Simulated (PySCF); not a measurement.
Screening by computed properties: pick the candidate that meets the target.

Each SMILES stands for a single optimised conformer of the isolated species, non-relativistic unless stated. Electronic properties by PySCF.

Dipoles, sizes and rotational constants follow the conformer. The torsions of the flexible species, by atom-mapped SMILES:
- `[H]/[N:9]=[C:8]/[c:7]1[c:3]([C:2]#[N:1])[cH:4][o:5][cH:6]1`: C6–C7–C8–N9 -97°
- `[CH3:1][CH:2][C:3]([CH3:4])=[O:5]`: C1–C2–C3–C4 180°
- `[OH:1][C:2]12[CH2:3][C:4]([CH2:5]1)[CH2:6]2`: H–O1–C2–C3 61°
- `[CH3:1][C@@H:2]1[CH2:3][Si@H:4]([NH:5][SiH2:6])[O:7]1`: C3–Si4–N5–Si6 -57°

**Question.** Wanted: smallest rotational constant below 1 GHz (GFN2-xTB) and isotropic g value below 2.003 (unrestricted B3LYP/pcH-1, mean-field spin–orbit), at GFN2-xTB geometries. Which candidate meets both?
A. `CC1=CC[CH]O1` [radical]
B. `C1[C]2CC1(O)C2` [radical]
C. `C[CH]C(C)=O` [radical]
D. `[H]/N=[C]/c1cocc1C#N` [radical]
E. `C[C@@H]1C[Si@H](N[SiH2])O1` [radical]

**Answer.** D. Computed values:
```
                             species  smallest rotational constant  isotropic g value
      [H]/N=[C]/c1cocc1C#N [radical]                     0.966 GHz            2.00170
C[C@@H]1C[Si@H](N[SiH2])O1 [radical]                     1.065 GHz            2.00292
              CC1=CC[CH]O1 [radical]                     2.473 GHz            2.00305
               C[CH]C(C)=O [radical]                     2.812 GHz            2.00453
            C1[C]2CC1(O)C2 [radical]                     3.823 GHz            2.00220
```

Cost: 5 timed runs behind this (inputs of 12 to 17 atoms) took 27 s to 1.9 min of wall time each (median 50 s), on one thread of various Arm Neoverse processors. The hosts were shared, so the times are rough.
